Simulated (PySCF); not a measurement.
Compound: C6H11F3Ge.
Numbering: `[F:1][C:2]([F:3])([F:4])[C@@H:5]1[CH2:6][CH2:7][CH2:8][GeH2:9][CH2:10]1` (hydrogens: H11 on C5; H12, H13 on C6; H14, H15 on C7; H16, H17 on C8; H18, H19 on Ge9; H20, H21 on C10)

The calculation used PySCF 2.14.0, PBE0-D3(BJ)/def2-SVP geometry optimisation, gas phase.

Task: What internal coordinates does the optimisation give?

Result: 
```csv
bond,length (Å),order
"F1–C2, C2–F3, C2–F4",1.340,single
C2–C5,1.516,single
C5–C6,1.536,single
C6–C7,1.531,single
C7–C8,1.530,single
C8–Ge9,1.962,single
Ge9–C10,1.970,single
C5–C10,1.534,single
C5–H11,1.104,single
C6–H12,1.104,single
C6–H13,1.101,single
C7–H14,1.103,single
C7–H15,1.102,single
C8–H16,1.101,single
C8–H17,1.104,single
Ge9–H18,1.539,single
Ge9–H19,1.543,single
C10–H20,1.102,single
C10–H21,1.100,single
```

Bonds in one row agree within 0.01 Å and their mean is given. Orders are formal, as drawn. A selection of angles:
```csv
angle,degrees
F1–C2–F3,106.9
F1–C2–C5,111.7
F3–C2–C5,112.9
C2–C5–C6,112.4
C2–C5–C10,111.3
C6–C5–C10,114.4
C5–C6–C7,117.5
C6–C7–C8,114.6
C7–C8–Ge9,111.7
C8–Ge9–C10,103.0
C5–C10–Ge9,113.7
```

Torsions: F1–C2–C5–C6 -50° (synclinal); C2–C5–C6–C7 -66° (synclinal); C5–C6–C7–C8 -66° (synclinal); C6–C7–C8–Ge9 54° (synclinal); C7–C8–Ge9–C10 -39° (synclinal); C8–Ge9–C10–C5 37° (synclinal); C2–C5–C10–Ge9 80° (synclinal).

The 6-membered ring C5–C6–C7–C8–Ge9–C10 has internal angles of 103.0° to 117.5°; it is puckered, 0.22 Å rms from its mean plane, widest ring torsion 66°. Of the pairs four or more bonds apart, F3···H15 is among the closest relative to their van der Waals radii: 2.39 Å, 89 % of the sum of Bondi's values. Ge9 (germanium bonded to 2 C and 2 H) is distorted tetrahedral (angles from 103.0° to 112.5°). The 5 C–C bonds span 1.516 Å (C2–C5, drawn single) to 1.536 Å (C5–C6, drawn single), a spread of 0.020 Å.

Point group: C1 (no symmetry element, even within 0.4 Å). No PBE0-D3(BJ)/def2-SVP frequencies stand behind this structure, so it isn't proved a minimum. The numbers are those of one conformer.

Timing: the PBE0-D3(BJ)/def2-SVP geometry optimisation behind this (21 atoms in its input) took 5.3 min of wall time on one thread of Arm Neoverse V2, with a peak memory of 1.1 GiB. The host was shared with other jobs, which can slow a run.
